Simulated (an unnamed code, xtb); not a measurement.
One start relaxed at several levels (xtb for GFN2-xTB, else the unnamed code in def2-TZVP; correlated levels with the program's default frozen cores; the unnamed code runs restricted): CaH2, start shape: linear.

```xyz
3

Ca     0.0000     0.0000     0.0000
H      0.6701     1.4205     1.4952
H     -0.6701    -1.4205    -1.4952
```
Charge 0, spin multiplicity 1.

The start has about D∞h symmetry, which a relaxation tends to keep; saddle points are then followed down their imaginary modes, and whether a run stops on one can hang on numerical noise. Bonds are judged by distance (1.2 times the sum of covalent radii, 1.32 for bridging hydrogen, 1.5 where pieces are held stiffly; atoms across a flat four-ring of two O, N, S or halogen bridges, and doubly bridged s-block atoms, are not joined).

| level | first stationary point | lowering from it (kcal/mol) | final structure | point group | Ca–H bonds (Å) | lowest mode (cm⁻¹) | rough cost (core-s, shared machine) |
|---|---|---|---|---|---|---|---|
| GFN2-xTB | saddle of order 2, 235i, 235i cm⁻¹ | 0.8 | same bonds, bent, 140° | C2v | 1.767 | 315 | - |
| HF | minimum | 0.0 | same bonds, linear | D∞h | 2.084 | 187 | 10 |
| r2SCAN0 | saddle of order 2, 126i, 126i cm⁻¹ | 0.2 | same bonds, bent, 149° | C2v | 2.033 | 200 | 60 |
| MP2 | minimum | 0.0 | same bonds, linear | D∞h | 2.051 | 86 | 20 |
| CCSD(T) | minimum | 0.0 | same bonds, linear | D∞h | 2.060 | 64 | 60 |

MP2, CCSD(T): Frozen core orbitals: 5, fewer than the noble-gas cores hold.
